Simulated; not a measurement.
Reactions of BClH7NSi2 (`BN([SiH3])[SiH2]Cl`).

Computed with an electronic-structure code on PBE0-D4/def2-TZVP structures; ΔE is electronic, products minus reactants. CCSD(T)/CBS adds triple-zeta CCSD(T) − MP2 to the extrapolated MP2 energy (def2 sets, frozen cores). This one scheme is used for every species, atoms too. DFT in def2-TZVPP. B3LYP here is the variant with VWN-RPA as its local correlation; programs differ in this. No spin–orbit coupling; open shells (•) take unrestricted orbitals. Spin–orbit coupling would lower the free atoms: a little for Cl. Each species was taken in one conformer, which may not be the lowest.

```tsv
reaction	CCSD/CBS(def2) (kJ/mol)	HF/CBS(def2) (kJ/mol)	B3LYP-D4 (kJ/mol)	r2SCAN-D4 (kJ/mol)
`BN([SiH3])[SiH2]Cl` + `C=C[SiH2]N` → `BN[SiH2]C=C` + `[SiH3]N[SiH2]Cl`	-22	-28	-22	-22
`BN([SiH3])[SiH2]Cl` + `N=C(O)[SiH3]` → `B/N=C(/O)[SiH3]` + `[SiH3]N[SiH2]Cl`	14	13	1	0
`BN([SiH3])[SiH2]Cl` → Cl• + `BN([SiH2])[SiH3]`•	478	369	462	471
`BN([SiH3])[SiH2]Cl` → `BN[SiH3]` + `[SiH]Cl`	248	237	239	260
`BN([SiH3])[SiH2]Cl` + `F[Si](F)(S)Cl` → `F[Si](F)(Cl)S[SiH2]Cl` + `BN[SiH3]`	-8	-1	-14	-16
```

Give the CCSD(T)/CBS values in the same order. (An estimate is asked.)

The program gave: -21, 14, 487, 251, -10 kJ/mol.

Largest T1 diagnostic: 0.015, for `B/N=C(/O)[SiH3]`.

Wall times of runs on species here (3 to 13 atoms): PBE0-D4/def2-TZVPP single point (11 runs), 0.91 to 8 s each on 2 to 4 threads, plus one NVIDIA H100 GPU for one of the runs; PBE0-D4/def2-TZVP vibrational analysis (10 runs), 11 s to 5.3 min each on 2 to 4 threads. They ran on various AMD EPYC, Arm Neoverse and Intel Xeon processors (where recorded). Some hosts and some GPUs were shared, and the program was a development build.
